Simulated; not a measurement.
Values are calculated unless marked as measured or tabulated.
All-electron atom: the uranium ion U3+ in [Rn] 5f2 7f1 (not the ground configuration).

Code: a radial shooting solver on a logarithmic mesh with Libxc functionals. Model: scalar-relativistic Kohn-Sham, BLYP, spin-unpolarised, spherical densities, finite nucleus; Fermi nuclear charge, rms radius 5.8571 fm.

Energy parts (eV):
| part | energy |
|---|---|
| total | -760842.04 |
| kinetic | 893548.19 |
| electron-nucleus | -1921749.55 |
| Hartree | 280195.22 |
| exchange-correlation | -12835.90 |

Orbitals (lengths in bohr, moments of r in powers of bohr; r(max) is where P^2 peaks):
| orbital | occ. | eigenvalue (eV) | <r^2> | <1/r> | r(max) | <r> |
|---|---|---|---|---|---|---|
| 1s | 2 | -115963.4 | 0.0002620 | 122.5 | 0.008131 | 0.01366 |
| 2s | 2 | -21713.59 | 0.003913 | 28.89 | 0.04832 | 0.05733 |
| 2p | 6 | -18060.27 | 0.003496 | 24.15 | 0.04127 | 0.05340 |
| 3s | 2 | -5508.486 | 0.02506 | 10.65 | 0.1367 | 0.1479 |
| 3p | 6 | -4493.659 | 0.02685 | 9.320 | 0.1395 | 0.1521 |
| 3d | 10 | -3609.552 | 0.02236 | 8.648 | 0.1140 | 0.1383 |
| 4s | 2 | -1429.041 | 0.1157 | 4.650 | 0.3045 | 0.3203 |
| 4p | 6 | -1097.306 | 0.1351 | 4.093 | 0.3254 | 0.3449 |
| 4d | 10 | -762.3245 | 0.1474 | 3.697 | 0.3285 | 0.3580 |
| 4f | 14 | -407.2548 | 0.1472 | 3.353 | 0.2854 | 0.3546 |
| 5s | 2 | -344.0426 | 0.4967 | 2.097 | 0.6330 | 0.6668 |
| 5p | 6 | -241.2980 | 0.6313 | 1.811 | 0.7032 | 0.7502 |
| 5d | 10 | -132.7537 | 0.8781 | 1.503 | 0.7952 | 0.8797 |
| 6s | 2 | -79.7394 | 2.320 | 0.9135 | 1.338 | 1.443 |
| 6p | 6 | -53.8038 | 3.359 | 0.7452 | 1.579 | 1.734 |
| 5f | 2 | -35.3709 | 2.112 | 0.9826 | 1.040 | 1.331 |
| 7f | 1 | -7.7279 | 69.71 | 0.1711 | 8.053 | 7.886 |

The highest occupied level is 7f at -7.728 eV. Summed over all electrons, <r^2> = 117.3 bohr^2, which gives a Langevin (diamagnetic) susceptibility term of -92.9 x 10^-6 cm^3/mol. The density falls to 0.001 e/bohr^3 at r = 3.62 bohr.

Cost: the calculation behind this took 0.26 s (wall time) on one thread (processor not recorded).
